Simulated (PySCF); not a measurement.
Job file and geometry (Å, from GFN2-xTB) of an NMR shielding run on C6H11AsBN, GIAO PBE0/pcSseg-1 NMR shielding, non-relativistic, gas phase in PySCF; density fitting, a coarse starting grid and PySCF grid level 2 are the driver's defaults:

```
$ OMP_NUM_THREADS=1 python probes_run.py task.json out

{"job": {"kind": "nmr", "xc": "PBE0", "basis": "pcSseg-1"}, "charge": 0, "multiplicity": 1}
B      1.059303     2.110362    -0.170216
As     1.965352    -0.823465     1.581435
C      1.658214    -0.448123    -0.349528
C      0.600936     0.652455    -0.557100
N     -0.641944     0.235636     0.051287
C     -1.585461    -0.556222    -0.516559
C     -2.553074    -0.824753     0.414283
C     -2.171164    -0.176264     1.602786
C     -0.985460     0.460355     1.347256
H      0.270465     2.903222     0.161229
H      2.184301     2.401948    -0.287382
H      0.896977    -1.870312     1.694076
H      2.962189    -1.917782     1.288100
H      1.347478    -1.367789    -0.853994
H      2.603943    -0.123558    -0.790960
H      0.414578     0.724992    -1.645585
H     -1.511637    -0.862004    -1.543445
H     -3.433128    -1.418801     0.264003
H     -2.707795    -0.175368     2.531165
H     -0.379222     1.086150     1.979072
```

**Question.** What does the program print?

**Answer.** 
```
coarse grid: 75904 points
cycle   1  E = -2549.6799606667  dE =  5.509e-01  |g| = 7.958e-01  |ddm| = 4.177e+00
cycle   2  E = -2549.6440568655  dE =  3.590e-02  |g| = 7.607e-01  |ddm| = 1.065e+00
cycle   3  E = -2549.7334257104  dE = -8.937e-02  |g| = 2.372e-01  |ddm| = 7.735e-01
cycle   4  E = -2549.7456992458  dE = -1.227e-02  |g| = 7.764e-02  |ddm| = 2.569e-01
cycle   5  E = -2549.7469255310  dE = -1.226e-03  |g| = 1.421e-02  |ddm| = 8.207e-02
cycle   6  E = -2549.7469762917  dE = -5.076e-05  |g| = 4.520e-03  |ddm| = 1.795e-02
cycle   7  E = -2549.7469810523  dE = -4.761e-06  |g| = 1.070e-03  |ddm| = 4.603e-03
final grid: 161616 points
cycle   8  E = -2549.7470521637  dE =  7.694e-08  |g| = 1.341e-03  |ddm| = 3.423e-03
cycle   9  E = -2549.7470517781  dE =  3.856e-07  |g| = 1.830e-03  |ddm| = 3.263e-03
cycle  10  E = -2549.7470526221  dE = -8.440e-07  |g| = 1.677e-04  |ddm| = 1.863e-03
cycle  11  E = -2549.7470526292  dE = -7.145e-09  |g| = 2.734e-05  |ddm| = 1.745e-04
cycle  12  E = -2549.7470526294  dE = -1.514e-10  |g| = 8.545e-06  |ddm| = 3.620e-05
converged SCF energy = -2549.7470526294

GIAO shielding tensors (ppm)
atom      isotropic    diamagn.    paramagn.     s11        s22        s33       span
  0 B        7.418     192.271    -184.854    -63.527    -34.267    120.047    183.574
  1 As    1722.055    2875.039   -1152.984   1606.706   1635.822   1923.637    316.932
  2 C      156.870     247.108     -90.237    138.373    144.732    187.507     49.135
  3 C      119.682     246.631    -126.949    101.731    120.109    137.206     35.476
  4 N       68.066     330.601    -262.536    -15.911     45.479    174.628    190.539
  5 C       64.090     252.350    -188.260     -6.977     70.476    128.770    135.747
  6 C       71.135     257.627    -186.492     -9.769     59.789    163.385    173.153
  7 C       72.509     256.294    -183.785     -5.501     60.688    162.339    167.841
  8 C       62.171     253.576    -191.405    -14.593     71.207    129.901    144.494
  9 H       23.526      29.700      -6.174     14.670     26.142     29.766     15.097
 10 H       23.618      30.049      -6.431     15.026     26.549     29.279     14.253
 11 H       29.312      29.680      -0.368     20.883     28.238     38.816     17.933
 12 H       28.553      28.649      -0.096     21.123     23.381     41.154     20.030
 13 H       28.681      31.248      -2.566     23.868     27.528     34.647     10.778
 14 H       29.536      30.904      -1.367     23.596     27.598     37.414     13.818
 15 H       27.460      31.047      -3.587     21.315     28.668     32.396     11.081
 16 H       25.133      32.498      -7.365     21.853     25.487     28.058      6.205
 17 H       25.168      31.791      -6.623     22.738     25.310     27.458      4.719
 18 H       25.300      31.603      -6.303     22.659     25.455     27.785      5.126
 19 H       25.057      32.137      -7.081     22.715     24.380     28.075      5.360
```

Relativistic effects, spin–orbit coupling among them, are left out; they matter for As and for the light atoms bonded to it.

Size and cost of the density-fitted run: 232 basis functions, 2.3 min wall time on 1 thread of an Arm Neoverse N1, shared host; peak memory 1 GiB.
